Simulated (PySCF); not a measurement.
Cr(Bz)(CO)3 anion (C₉H₆CrO₃), SMILES [O+]#[C-]->[Cr](<-[C-]#[O+])<-[C-]#[O+].c1ccccc1 (of its parts, which are bonded in the computed structure), charge -1, multiplicity 2.

Geometry: PBE-D3(BJ)/def2-SVPD. The multiplicity is an assumed one; no other spin state was optimised. The isomer is the one that the SMILES or the coordinates give; other isomers of the formula were not compared.

These are CAM-B3LYP/def2-SVPD (PySCF) values and carry that method's errors.

The molecule is in vacuum.

Computed frontier levels, dipole moment:
```
Item                                                               Result
------------------------------------------------  -----------------------
α spin, highest occupied and lowest empty level         -0.83 and 3.74 eV
β spin, highest occupied and lowest empty level         -2.73 and 3.71 eV
dipole moment about the centre of nuclear charge                   3.96 D
⟨S²⟩                                              0.781 (pure state 0.75)
```
